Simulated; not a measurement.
Input:
A basis named .json is the Basis Set Exchange file of that set.

Input:
```yaml
crystal:
  periodic: [false, false, false]
  atoms:
    - {symbol: Na, position_ang: [-0.00000000, -0.00000000, -1.12369133]}
    - {symbol: F, position_ang: [0.00000000, 0.00000000, 1.37340051]}
basis:
  gaussian:
    orbitals: def2-TZVPP
    fitting: {mean_field: def2-universal-jkfit, correlation: def2-TZVPP-RIFIT.json}
total_charge: 1
magnetization: {spin_polarized: true, initial_magnetization: 1}
correlation: {method: mp2, electrons: outside_noble_gas}
```

Problem. Predict the final energy.

Solution. -261.28447 Eh (RI-MP2/def2-TZVPP). The basis has 63 functions.
